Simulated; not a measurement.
Reaction (ligand exchange at the Si–C bond): `Cl[SiH](Cl)C[CH2][GeH3]` + CH₃OH → `CO[SiH](Cl)Cl` + `C[CH2][GeH3]`

Computed with an electronic-structure code on PBE0-D4/def2-TZVP structures; ΔE is electronic, products minus reactants. CCSD(T)/CBS is the MP2 limit (def2-TZVPP, def2-QZVPP) plus CCSD(T) − MP2 in def2-TZVPP, frozen cores. This one scheme is used for every species. DFT in def2-TZVPP. For Ge outer-core shells are correlated without core-valence functions, which leaves a few kJ/mol of doubt a bond. Scalar relativity is left out up to krypton. One conformer a species, not always the lowest.

```json
{"level": "BLYP-D4", "ΔE (eV)": "-1.17"}
{"level": "PBE0-D4", "ΔE (eV)": "-1.09"}
{"level": "CAM-B3LYP-D4", "ΔE (eV)": "-1.24"}
{"level": "PBE-QIDH", "ΔE (eV)": "-1.16"}
{"level": "PBE0", "ΔE (eV)": "-1.14"}
{"level": "CCSD/def2-TZVPP", "ΔE (eV)": "-1.19"}
{"level": "HF/def2-QZVPP", "ΔE (eV)": "-1.42"}
{"level": "MP2/CBS(def2)", "ΔE (eV)": "-1.16"}
```

What does CCSD(T)/CBS give? (Estimate.)

The calculation gave: -1.16 eV. The listed levels differ from it by -0.01, 0.07, -0.08, 0.00, 0.02, -0.03, -0.26, 0.00 eV.

What do rigid-rotor, harmonic-oscillator terms from PBE0-D4/def2-TZVP frequencies (298.15 K, 1 bar) make of the CCSD(T)/CBS value? (Best estimate.)

The program gave: ΔZPE = +0.02 eV, ΔH = -1.14 eV, ΔS = 6 J/(mol·K), ΔG = -1.16 eV. Modes under 50 cm⁻¹ make the entropy rough.

Largest T1 diagnostic among the species: 0.010.

In def2-TZVPP, CCSD(T) changes the Hartree–Fock value by +0.24 eV (the triples alone add +0.03 eV) and MP2 changes it by +0.24 eV. Leaving LDA and LC-ωPBE aside and taking each functional with its dispersion term where it has one, the values, not all of them listed here, spread over 0.20 eV, from B2PLYP to revPBE-D4.

CCSD(T)/CBS has its own doubt, a few kJ/mol and more with outer-core shells, so smaller differences from it don't rank the levels.

Wall-clock times of runs on species here (6 to 14 atoms): BLYP-D4/def2-TZVPP single point (4 runs), 1.2 to 2.7 s each on 2 to 4 threads, plus one NVIDIA H100 GPU for one of the runs; PBE0-D4/def2-TZVP vibrational analysis (4 runs), 29 s to 2.3 min each on 2 to 4 threads, plus one NVIDIA H100 GPU for one of the runs. They ran on Arm Neoverse V1 or Arm Neoverse V2 (where recorded). Some hosts and some GPUs were shared with other jobs. The program was a development build.
